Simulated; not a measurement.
Gas-phase electronic energies from the program, PBE0-D4/def2-TZVP geometries. CCSD(T)/CBS adds triple-zeta CCSD(T) − MP2 to the extrapolated MP2 energy (def2 sets, frozen cores). Functionals use def2-TZVPP. One conformer a species, not always the lowest.

Reaction (formal exchange of groups at the Si–F bond): `C=C[Si@@H](O)[Si@@H](O)F` + `C=C(F)Cl` → `C=C[SiH](O)[SiH2]O` + `F/C=C(\F)Cl`

CCSD(T)/CBS gives +265.3 kJ/mol.

Problem. Another level gave +271.4 kJ/mol. Which?
A. MP2/def2-TZVPP
B. PBE0/def2-TZVPP
C. ωB97M-V/def2-TZVPP
D. PBE/def2-TZVPP

Solution. A. MP2/def2-TZVPP 271.4, PBE0 249.7, ωB97M-V 258.2, PBE 243.0 kJ/mol.

Largest T1 diagnostic among the species: 0.012.

From PBE to PBE0 (25 % exact exchange), in def2-TZVPP and without D4, ΔE moves by +6.8 kJ/mol.

CCSD(T)/CBS has its own doubt, a few kJ/mol and more with outer-core shells, so smaller differences from it don't rank the levels.

Wall times of runs on species here: PBE0-D4/def2-TZVP vibrational analysis (2 runs), 32 to 73 s each. They ran on 2 threads (processor not recorded). Development build of the program.
